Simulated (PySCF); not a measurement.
**MP2, SCS-MP2 and SOS-MP2 from spin components**

System: n-butyl acetate (C6H12O2), singlet, at a GFN2-xTB geometry. Level: MP2/STO-3G run with PySCF. Sums are taken with unrounded values, so a last digit can differ.

Input for PySCF:
```python
from pyscf import gto, scf, mp

mol = gto.M(
    atom='''
C    -3.894407    0.594547   -0.339144
C    -2.680020   -0.315889   -0.204911
C    -1.384824    0.487346   -0.119514
C    -0.172190   -0.420922    0.015243
O     1.000337    0.391772    0.082755
C     2.168030   -0.251842    0.177666
C     3.315619    0.722488    0.237277
O     2.267997   -1.449484    0.208942
H    -3.818306    1.202287   -1.237828
H    -4.806963    0.006703   -0.398434
H    -3.969437    1.259622    0.518059
H    -2.783162   -0.931305    0.691237
H    -2.631969   -0.988236   -1.064036
H    -1.419767    1.158346    0.740578
H    -1.267984    1.099898   -1.015259
H    -0.232980   -1.033039    0.922494
H    -0.085877   -1.098704   -0.841851
H     3.187030    1.380720    1.092684
H     3.318282    1.332110   -0.662713
H     4.251204    0.178931    0.321783
''',
    basis='sto-3g',
    charge=0,
    spin=0,
    verbose=4,
)

mf = scf.RHF(mol)
mf.kernel()

pt = mp.MP2(mf)
pt.kernel()
print('E(MP2) = %.10f' % pt.e_tot)
```

It gave an SCF energy of -379.129315 Eh, a same-spin correlation energy of -0.060167 Eh and an opposite-spin one of -0.347155 Eh.

Problem. Work out the MP2, SCS-MP2 (6/5 and 1/3) and SOS-MP2 (1.3 and 0) correlation and total energies.

Solution. MP2: -0.347155 + (-0.060167) = -0.407322 Eh, total -379.536637 Eh, as the program printed. SCS-MP2: 1.2 × (-0.347155) + (-0.060167)/3 = -0.436641 Eh, total -379.565957 Eh. SOS-MP2: 1.3 × (-0.347155) = -0.451301 Eh, total -379.580616 Eh. Opposite spins carry 85 % of the MP2 correlation; same-spin pairs are already kept apart by exchange.
